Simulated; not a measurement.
F2+, configuration [He] 2s2 2p3 (the NIST ground configuration). Calculated with a radial shooting solver on a logarithmic mesh with Libxc functionals: scalar-relativistic Kohn-Sham, LDA (Slater exchange, Perdew-Wang correlation), spin-polarised, spherical densities, point nucleus; open shells are filled with parallel spins first.

X-ray form factor f0, the Fourier transform of the density (f0(0) = 7):

sin(theta)/lambda (1/angstrom)  f0 (electrons)
0.05                                     6.908
0.1                                      6.643
0.15                                     6.238
0.2                                      5.737
0.25                                     5.189
0.3                                      4.635
0.4                                      3.633
0.5                                      2.862
0.6                                      2.327
0.8                                      1.746
1                                        1.484
1.25                                     1.287
1.5                                      1.119
2                                        0.809

Timing: the calculation behind this needed 0.11 s on one thread (processor not recorded).
